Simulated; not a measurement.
Reactions of CH$_{5}$GeNO (`N=[C](O)[GeH3]`).

Program: an electronic-structure code. Geometries: PBE0-D4/def2-TZVP. ΔE: electronic, gas phase. CCSD(T)/CBS is the MP2 limit (def2-TZVPP, def2-QZVPP) plus CCSD(T) − MP2 in def2-TZVPP, frozen cores. This one scheme is used for every species, atoms too. Functionals use def2-TZVPP. Open shells (•) are unrestricted, without spin–orbit coupling. Spin–orbit coupling would lower the free atoms: a little for C, O; clearly for Ge. Bonds to Ge are less sure, by a few kJ/mol each and by 10 to 20 or more in all where they break to atoms, as the def2 sets lack core-valence functions. Scalar relativity is left out up to krypton. One conformer a species, not always the lowest.

```json
{"reaction": "`N=[C](O)[GeH3]` → `[GeH2]` + `N=CO`", "ωB97M-V (kJ/mol)": "141", "ωB97X-V (kJ/mol)": "155", "CCSD(T)/CBS(def2) (kJ/mol)": "151"}
{"reaction": "`N=[C](O)[GeH3]` + H–F → `N=[C](F)[GeH3]` + H₂O", "ωB97M-V (kJ/mol)": "25", "ωB97X-V (kJ/mol)": "25", "CCSD(T)/CBS(def2) (kJ/mol)": "30"}
{"reaction": "`N=[C](O)[GeH3]` + `[AlH2][CH2][AlH2]` → `[AlH2][CH]([AlH2])[GeH3]` + `N=CO`", "ωB97M-V (kJ/mol)": "-22", "ωB97X-V (kJ/mol)": "-22", "CCSD(T)/CBS(def2) (kJ/mol)": "-28"}
{"reaction": "`N=[C](O)[GeH3]` + `CO[SiH2]N` → `CO[SiH2][NH][GeH3]` + `N=CO`", "ωB97M-V (kJ/mol)": "-25", "ωB97X-V (kJ/mol)": "-27", "CCSD(T)/CBS(def2) (kJ/mol)": "-26"}
{"reaction": "`N=[C](O)[GeH3]` + H₂S → `N=[C](S)[GeH3]` + H₂O", "ωB97M-V (kJ/mol)": "23", "ωB97X-V (kJ/mol)": "26", "CCSD(T)/CBS(def2) (kJ/mol)": "9"}
{"reaction": "`N=[C](O)[GeH3]` + `O[SiH2]O` → `O[SiH2][O][GeH3]` + `N=CO`", "ωB97M-V (kJ/mol)": "-55", "ωB97X-V (kJ/mol)": "-58", "CCSD(T)/CBS(def2) (kJ/mol)": "-54"}
{"reaction": "`N=[C](O)[GeH3]` + `BB` → `BBC(=N)O` + GeH₄", "ωB97M-V (kJ/mol)": "-8", "ωB97X-V (kJ/mol)": "-8", "CCSD(T)/CBS(def2) (kJ/mol)": "-6"}
{"reaction": "`N=[C](O)[GeH3]` → C• + Ge• + 5 H• + N• + O•", "ωB97M-V (kJ/mol)": "3078", "ωB97X-V (kJ/mol)": "3094", "CCSD(T)/CBS(def2) (kJ/mol)": "3081"}
{"reaction": "`N=[C](O)[GeH3]` + H₂ → `N=CO` + GeH₄", "ωB97M-V (kJ/mol)": "-42", "ωB97X-V (kJ/mol)": "-44", "CCSD(T)/CBS(def2) (kJ/mol)": "-38"}
{"reaction": "`N=[C](O)[GeH3]` + `CN[SiH2]F` → `C[N]([GeH3])[SiH2]F` + `N=CO`", "ωB97M-V (kJ/mol)": "-25", "ωB97X-V (kJ/mol)": "-26", "CCSD(T)/CBS(def2) (kJ/mol)": "-28"}
```

Largest T1 diagnostic: 0.015, for `BBC(=N)O`.

Wall-clock times of runs on species here (2 to 14 atoms): PBE0-D4/def2-TZVPP single point (20 runs), 0.05 to 15 s each on 2 to 4 threads, plus one NVIDIA H100 GPU for 2 of the runs; wB97M-V/def2-TZVPP single point (20 runs), 0.15 to 16 s each on 2 to 4 threads, plus one NVIDIA H100 GPU for 2 of the runs; PBE0-D4/def2-TZVP relaxation (20 runs), 0.15 s to 2.6 min each on 2 to 4 threads, plus one NVIDIA H100 GPU for 3 of the runs; PBE0-D4/def2-TZVP vibrational analysis (16 runs), 0.15 s to 3.2 min each on 2 to 4 threads, plus one NVIDIA H100 GPU for one of the runs. They ran on various AMD EPYC, Arm Neoverse and Intel Xeon processors (where recorded). Some hosts and some GPUs were shared, and the program was a development build.
